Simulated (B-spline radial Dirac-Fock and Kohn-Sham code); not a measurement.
In the model described below, a K (1s) vacancy in rutherfordium as Rf⁷⁺, 1s2 2s2 2p6 3s2 3p6 3d10 4s2 4p6 4d10 4f14 5s2 5p6 5d10 5f11 6s2 6p6 (tabulated as the ground configuration, which this calculation does not bear out), lives for 0.0044 fs, which corresponds to a natural width of 150 eV. Out of 1000 such holes, about 982 decay by emitting a photon and the rest by ordinary Auger emission. The strongest X-ray line is Kα1 (K-L3) at 133926.5 eV, with 46 % of the radiative rate. The strongest electron group is K-L1L2 near 95328 eV, with 21 % of the non-radiative rate.

Calculated with an atomic code on a B-spline grid, using a relativistic independent-particle model: LDA orbitals of the hole state, radiative multipoles to third order, Auger rates from the Coulomb interaction with a continuum orbital, Dirac-Fock energies.
